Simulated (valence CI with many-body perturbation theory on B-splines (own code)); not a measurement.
# E1 line list for Es66+

Calculated by valence CI with perturbative core correlation (CI+MBPT): five valence electrons over a frozen Dirac-Fock core [Ar] 3d10, a basis of 9 s, 9 p, 8 d, 6 f, 3 g, 1 h functions for each j, with the one-electron correlation potential Σ1, the two-electron term Σ2, the three-electron term Σ3, Breit, model QED; selected CI, second order for the rest (own B-spline code, finite nucleus).

The last digits are not significant, and no measured levels were compared; by estimate large intervals hold to a few tenths of a per cent, small ones and those within an open d or f shell to about a per cent. Among the levels kept, up to 540 cm⁻¹ of a level comes from second order outside the variational space, and about a tenth of that is noise between levels of different J, which matters for small intervals.

Lines 51 to 100 of 223 in falling wavelength, among levels below 1089.6 eV, chosen from the strongest by gf and those to the six lowest levels. Wavelengths and rates use the calculated energies. Electric multipoles are in the length gauge, E1 and E2 with the static RPA response of the core. Weak lines are less certain than strong ones. Lines between different terms over intervals too small for the method are left out, as are lines whose strength nearly cancels. Where a level lies close to another of its J and parity, the split of strength between their lines is uncertain. The highest levels of a list are the least certain.

Levels are named by their leading jj configuration (3d3/2^4 stands for four electrons in 3d with j = 3/2), which in mixed levels can hold well under half, so a name can repeat and another be missing. Letters in brackets count levels of one name in rising energy.

| λ vac (Å) | Upper | Lower | A (s⁻¹) | log gf | Branch % |
| --- | --- | --- | --- | --- | --- |
| 59.60 | (4s^2 4p1/2 4p3/2^2) J=3/2 | (4s^2 4p1/2^2 4d3/2) J=3/2 | 7.09e+04 | -6.82 | 0.0 |
| 57.45 | (4s^2 4p1/2 4p3/2^2) J=5/2 | (4s^2 4p1/2^2 4d3/2) J=3/2 | 3.31e+07 | -4.01 | 10.8 |
| 56.71 | (4s 4p1/2^2 4p3/2 4d3/2) J=5/2 [a] | (4s 4p1/2^2 4p3/2^2) J=3/2 | 1.43e+10 | -1.38 | 11.0 |
| 56.01 | (4s 4p1/2^2 4p3/2 4d3/2) J=3/2 [a] | (4s 4p1/2^2 4p3/2^2) J=1/2 | 1.45e+10 | -1.57 | 4.1 |
| 55.82 | (4s^2 4p1/2 4d3/2^2) J=5/2 | (4s^2 4p1/2 4p3/2 4d3/2) J=5/2 [b] | 1.67e+10 | -1.33 | 0.3 |
| 54.94 | (4s^2 4p1/2 4d3/2 4d5/2) J=7/2 | (4s^2 4p1/2 4p3/2 4d5/2) J=7/2 [b] | 8.60e+09 | -1.51 | 1.3 |
| 54.77 | (4s^2 4p1/2 4p3/2^2) J=1/2 | (4s^2 4p1/2^2 4d3/2) J=3/2 | 5.17e+04 | -7.33 | 0.0 |
| 54.34 | (4s^2 4p1/2 4p3/2 4d3/2) J=3/2 [a] | (4s^2 4p1/2 4p3/2^2) J=1/2 | 1.31e+10 | -1.64 | 2.0 |
| 54.33 | (4s^2 4p1/2 4p3/2 4d3/2) J=1/2 [a] | (4s^2 4p1/2 4p3/2^2) J=1/2 | 1.25e+10 | -1.96 | 32.3 |
| 54.31 | (4s^2 4p1/2 4d3/2 4d5/2) J=5/2 | (4s^2 4p1/2 4p3/2 4d5/2) J=7/2 [b] | 9.82e+09 | -1.58 | 0.8 |
| 52.67 | (4s^2 4p1/2 4d3/2 4d5/2) J=3/2 [a] | (4s^2 4p1/2 4p3/2 4d5/2) J=5/2 [b] | 1.71e+10 | -1.55 | 1.2 |
| 52.25 | (4s^2 4p1/2 4p3/2 4d3/2) J=5/2 [a] | (4s^2 4p1/2 4p3/2^2) J=5/2 | 3.12e+10 | -1.12 | 79.4 |
| 51.93 | (4s^2 4p1/2 4p3/2 4d3/2) J=3/2 [a] | (4s^2 4p1/2 4p3/2^2) J=5/2 | 3.36e+10 | -1.27 | 5.0 |
| 51.46 | (4s 4p1/2^2 4p3/2 4d3/2) J=3/2 [b] | (4s 4p1/2^2 4p3/2^2) J=3/2 | 4.43e+10 | -1.15 | 1.2 |
| 51.18 | (4s^2 4p1/2 4d3/2 4d5/2) J=7/2 | (4s^2 4p1/2 4p3/2 4d5/2) J=5/2 [a] | 1.63e+10 | -1.29 | 2.4 |
| 51.07 | (4s 4p1/2^2 4p3/2 4d3/2) J=3/2 [b] | (4s 4p1/2^2 4p3/2^2) J=1/2 | 1.62e+10 | -1.60 | 0.5 |
| 50.85 | (4s 4p1/2^2 4p3/2 4d3/2) J=5/2 [a] | (4s 4p1/2^2 4p3/2^2) J=5/2 | 2.91e+10 | -1.17 | 22.5 |
| 50.67 | (4s 4p1/2^2 4p3/2 4d3/2) J=3/2 [a] | (4s 4p1/2^2 4p3/2^2) J=5/2 | 5.98e+10 | -1.04 | 16.8 |
| 50.59 | (4s^2 4p1/2 4p3/2 4d3/2) J=5/2 [a] | (4s^2 4p1/2 4p3/2^2) J=3/2 | 1.95e+07 | -4.35 | 0.0 |
| 50.55 | (4s^2 4p1/2 4d3/2^2) J=1/2 | (4s^2 4p1/2 4p3/2 4d3/2) J=1/2 [b] | 3.89e+10 | -1.53 | 0.3 |
| 50.45 | (4s^2 4p1/2 4p3/2 4d3/2) J=7/2 | (4s^2 4p1/2 4p3/2^2) J=5/2 | 8.62e+09 | -1.58 | 98.6 |
| 50.29 | (4s^2 4p1/2 4p3/2 4d3/2) J=3/2 [a] | (4s^2 4p1/2 4p3/2^2) J=3/2 | 1.90e+10 | -1.54 | 2.8 |
| 50.29 | (4s^2 4p1/2 4p3/2 4d3/2) J=1/2 [a] | (4s^2 4p1/2 4p3/2^2) J=3/2 | 2.29e+10 | -1.76 | 59.1 |
| 50.22 | (4s^2 4p1/2 4d3/2 4d5/2) J=7/2 | (4s^2 4p1/2 4p3/2 4d5/2) J=9/2 | 1.52e+10 | -1.34 | 2.3 |
| 50.21 | (4s^2 4p1/2^2 4d3/2) J=3/2 | (4s^2 4p1/2^2 4p3/2) J=3/2 | 5.50e+10 | -1.08 | 100.0 |
| 49.70 | (4s 4p1/2^2 4p3/2 4d3/2) J=1/2 [b] | (4s 4p1/2^2 4p3/2^2) J=3/2 | 4.38e+10 | -1.49 | 0.8 |
| 49.46 | (4s^2 4p1/2 4d3/2 4d5/2) J=9/2 | (4s^2 4p1/2 4p3/2 4d5/2) J=9/2 | 5.51e+10 | -0.69 | 16.3 |
| 49.36 | (4s^2 4p1/2 4p3/2 4f5/2) J=7/2 [a] | (4s^2 4p1/2 4p3/2 4d5/2) J=7/2 [b] | 1.06e+10 | -1.51 | 0.2 |
| 49.27 | (4s^2 4p1/2 4d3/2^2) J=5/2 | (4s^2 4p1/2 4p3/2 4d3/2) J=3/2 [a] | 2.38e+10 | -1.28 | 0.5 |
| 49.18 | (4s 4p1/2^2 4p3/2 4d3/2) J=7/2 | (4s 4p1/2^2 4p3/2^2) J=5/2 | 1.25e+10 | -1.44 | 9.4 |
| 48.99 | (4s^2 4p1/2 4d3/2^2) J=5/2 | (4s^2 4p1/2 4p3/2 4d3/2) J=5/2 [a] | 3.06e+10 | -1.18 | 0.6 |
| 48.82 | (4s^2 4p1/2 4d3/2^2) J=3/2 | (4s^2 4p1/2 4p3/2 4d3/2) J=3/2 [b] | 2.00e+10 | -1.54 | 0.1 |
| 48.69 | (4s^2 4p1/2 4d3/2 4d5/2) J=1/2 | (4s^2 4p1/2 4p3/2 4d5/2) J=3/2 [a] | 3.49e+10 | -1.61 | 2.5 |
| 48.44 | (4s^2 4p1/2 4d3/2 4d5/2) J=7/2 | (4s^2 4p1/2 4p3/2 4d5/2) J=7/2 [a] | 1.04e+10 | -1.53 | 1.6 |
| 48.13 | (4s^2 4p1/2 4d3/2^2) J=3/2 | (4s^2 4p1/2 4p3/2 4d3/2) J=5/2 [b] | 2.33e+10 | -1.49 | 0.1 |
| 47.45 | (4s^2 4p1/2 4p3/2 4d3/2) J=3/2 [b] | (4s^2 4p1/2 4p3/2^2) J=1/2 | 8.60e+09 | -1.94 | 0.0 |
| 47.25 | (4s^2 4p1/2 4p3/2 4d3/2) J=1/2 [b] | (4s^2 4p1/2 4p3/2^2) J=1/2 | 2.35e+09 | -2.80 | 0.0 |
| 46.22 | (4s^2 4p1/2^2 4f5/2) J=5/2 | (4s^2 4p1/2^2 4d5/2) J=5/2 | 2.17e+10 | -1.38 | 2.5 |
| 46.22 | (4s^2 4p1/2 4p3/2 4d3/2) J=5/2 [b] | (4s^2 4p1/2 4p3/2^2) J=5/2 | 6.91e+09 | -1.88 | 0.1 |
| 45.60 | (4s^2 4p1/2 4p3/2 4d3/2) J=3/2 [b] | (4s^2 4p1/2 4p3/2^2) J=5/2 | 6.34e+09 | -2.10 | 0.0 |
| 44.92 | (4s^2 4p1/2 4p3/2 4d3/2) J=5/2 [b] | (4s^2 4p1/2 4p3/2^2) J=3/2 | 4.97e+09 | -2.04 | 0.0 |
| 44.33 | (4s^2 4p1/2 4p3/2 4d3/2) J=3/2 [b] | (4s^2 4p1/2 4p3/2^2) J=3/2 | 2.35e+09 | -2.56 | 0.0 |
| 44.16 | (4s^2 4p1/2 4p3/2 4d3/2) J=1/2 [b] | (4s^2 4p1/2 4p3/2^2) J=3/2 | 4.40e+10 | -1.59 | 0.3 |
| 44.05 | (4s^2 4p1/2 4p3/2 4f5/2) J=7/2 [a] | (4s^2 4p1/2 4p3/2 4d5/2) J=7/2 [a] | 1.80e+10 | -1.38 | 0.3 |
| 43.88 | (4s^2 4p1/2 4p3/2 4f5/2) J=7/2 [b] | (4s^2 4p1/2 4p3/2 4d5/2) J=7/2 [a] | 1.22e+10 | -1.55 | 0.3 |
| 41.29 | (4s^2 4p1/2^2 4f7/2) J=7/2 | (4s^2 4p1/2^2 4d5/2) J=5/2 | 4.77e+11 | -0.01 | 99.9 |
| 37.68 | (4s^2 4p1/2 4p3/2 4d5/2) J=7/2 [a] | (4s^2 4p1/2 4p3/2^2) J=5/2 | 2.65e+09 | -2.35 | 84.2 |
| 37.66 | (4s^2 4p1/2 4p3/2 4d5/2) J=3/2 [a] | (4s^2 4p1/2 4p3/2^2) J=1/2 | 6.85e+09 | -2.23 | 0.9 |
| 37.39 | (4s 4p1/2^2 4p3/2 4d5/2) J=3/2 [a] | (4s 4p1/2^2 4p3/2^2) J=3/2 | 3.28e+11 | -0.56 | 8.6 |
| 37.19 | (4s 4p1/2^2 4p3/2 4d5/2) J=3/2 [a] | (4s 4p1/2^2 4p3/2^2) J=1/2 | 8.88e+10 | -1.13 | 2.3 |

(1) How does gf follow from A for the line at 54.77 Å?

Results:

(1) gf = 1.4992 × (2J+1)_upper × A / σ², with σ = 1825840 cm⁻¹ and 2J+1 = 2: gf = 4.65e-08.

Timing: the run behind this took 3.9 min (wall time) on one thread of Intel Xeon Platinum 8488C (Sapphire Rapids). The host was shared, so the time is rough.
